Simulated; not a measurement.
Results of a calculation; reference values are marked as such.
Species: N4+. Configuration: [He] 3s1 (not the ground configuration). Level of theory: scalar-relativistic Kohn-Sham, r2SCAN, spin-polarised, spherical densities, finite nucleus; open shells are filled with parallel spins first; meta-GGA in the generalised Kohn-Sham scheme; Fermi nuclear charge, rms radius 2.5582 fm (a radial shooting solver on a logarithmic mesh with Libxc functionals).

Normalised radial functions P(r) = r R(r), r in bohr:

```
   r/bohr * 1s down, o 3s up (the largest magnitude, 1.89, reaches the edge; | marks zero, & curves that meet)
  0.02445                             | o       *
  0.03035                             | o         *
  0.03796                             | o            *
   0.0475                             |  o             *
  0.05942                             |  o                *
  0.07375                             |  o                  *
  0.09226                             |   o                    *
   0.1154                             |   o                     *
   0.1444                             |  o                       *
   0.1792                             |  o                      *
   0.2242                             | o                      *
   0.2805                             o                    *
   0.3509                            o|                *
   0.4356                          o  |           *
   0.5449                        o    |      *
   0.6817                       o     |   *
   0.8529                       o     | *
    1.059                          o  |*
    1.324                             *o
    1.657                             *     o
    2.073                             *         o
    2.572                             *         o
    3.218                             *       o
    4.026                             *   o
    5.037                             *o
    6.252                             &
    7.822                             &
```

1s down: eigenvalue -501.17 eV, 0 radial nodes, <r> = 0.227 bohr, 90 % of the charge inside 0.406 bohr. 3s up: eigenvalue -38.458 eV, 2 radial nodes at r = 0.298, 1.24 bohr, <r> = 2.46 bohr, 90 % of the charge inside 3.53 bohr.

Time and hardware: the run behind this took 0.1 s (wall time) on one thread (processor not recorded).
